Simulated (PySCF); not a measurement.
# Finite-field polarisability of B⁻ (boron, charge -1)

[He] 2s2 2p2, high-spin 3P determinant. All numbers are calculated (PySCF 2.14, no relativity, point nucleus, in dyall-acv3z (15s9p4d2f, 76 functions)). Frozen: 1s2. Energy changes in a uniform field (μhartree):

| axis | F (au) | HF | MP2 | CCSD | CCSD(T) |
| --- | --- | --- | --- | --- | --- |
| x | 0.0019 | -96.676 | -103.088 | -104.816 | -107.421 |
| x | 0.0038 | -386.758 | -412.396 | -419.271 | -429.679 |
| y | 0.0011 | -92.628 | -93.808 | -109.040 | -113.507 |
| y | 0.0022 | -379.139 | -373.434 | -440.158 | -456.412 |

By symmetry the remaining axis equals y.

(1) Derive α along x at CCSD(T) from the two fields.

(2) And the mean polarisability at each level?

The polarisability of an anion needs two sets of diffuse s and p functions; this basis lacks them, so these values show the method and not the converged property.

## Answers

(1) With ΔE = −αF²/2 − γF⁴/24, α = −(16 ΔE(F) − ΔE(2F))/(6F²) = 59.51 bohr³.

(2) The components xx, yy, zz at CCSD(T) are 59.51, 187.3, 187.3, the third axis being equal by symmetry to one of the two computed. Means: HF 119.1, MP2 122.6, CCSD 139.1, CCSD(T) 144.7 bohr³.
